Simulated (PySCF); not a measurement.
Electrostatic solvation of a mixed set.

Level: PBE0/pcSseg-1 in PySCF, non-relativistic, each on one gas-phase PBE0-D3(BJ)/def2-SVP geometry that isn't relaxed in the solvent. The solvent is an IEF-PCM continuum (Bondi radii, 1.10 Å for H, scaled by 1.2). Only the electrostatic response of the medium enters. Spin–orbit coupling is left out although an atom past zinc is present.

Question: Order them by E(solvent) − E(gas) in chloroform (ε = 4.711), most negative first (kcal/mol).
A. `[CH3:1][CH2:2][PH:3][c:4]1[cH:5][cH:6][c:7]([F:8])[cH:9][cH:10]1` with C1–C2–P3–C4 -172°, C2–P3–C4–C5 78°
B. `[NH3+:1][Ga@@H-:2]([Cl:3])[N:4]([SiH3:5])[SiH3:6]` with N1–Ga2–N4–Si5 120°
C. `[CH3:1][N:2]([CH3:3])[C:4](=[O:5])[SiH2:6][SiH2:7][PH2:8]` with C1–N2–C4–O5 1°, N2–C4–Si6–Si7 179°, C4–Si6–Si7–P8 -175°, Si6–Si7–P8–H -73° and -167°
D. diethylzinc, `C[CH2][Zn][CH2]C`
E. `[CH3:1][CH2:2][O:3][GeH2:4][GeH3:5]` with C1–C2–O3–Ge4 69°, C2–O3–Ge4–Ge5 38°
F. `[CH2:1]=[CH:2][CH2:3][P@@+:4]([CH3:5])([AlH3-:6])[PH2:7]` with C1–C2–C3–P4 18°, C2–C3–P4–C5 172°, C3–P4–P7–H -92° and 174°

Answer: B (-8.7), F (-6.7), C (-4.6), D (-4.2), A (-3.0), E (-1.8).

| SMILES | charge | ΔE (kcal/mol) | polarisation term (kcal/mol) | HOMO shift (eV) | dipole gas (D) | dipole solvent (D) | atoms |
| --- | --- | --- | --- | --- | --- | --- | --- |
| [NH3+][Ga@@H-]([Cl])[N]([SiH3])[SiH3] | 0 | -8.7 | -9.8 | +0.05 | 5.65 | 6.79 | 16 |
| C=CC[P@@+](C)([AlH3-])P | 0 | -6.7 | -7.6 | +0.04 | 4.63 | 5.71 | 20 |
| CN(C)C(=O)[SiH2][SiH2]P | 0 | -4.6 | -5.3 | +0.01 | 3.66 | 4.52 | 20 |
| C[CH2][Zn][CH2]C | 0 | -4.2 | -4.7 | +0.28 | 0.05 | 0.07 | 15 |
| CCPc1ccc(F)cc1 | 0 | -3.0 | -3.2 | +0.01 | 1.45 | 1.78 | 20 |
| CC[O][GeH2][GeH3] | 0 | -1.8 | -2.0 | +0.03 | 1.16 | 1.47 | 15 |

Over the 6 neutral species the correlation coefficient of ΔE with the squared gas-phase dipole is -0.94. The polarisation term is half the interaction of the solute with the induced surface charges.

Time and hardware: 12 timed runs behind this (PBE0/pcSseg-1 NMR shielding; inputs of 15 to 20 atoms) took 18 s to 2.9 min of wall time each (median 37 s), on one thread of various Arm Neoverse and Intel Xeon processors (where recorded). Some hosts were shared with other jobs, which can slow a run.
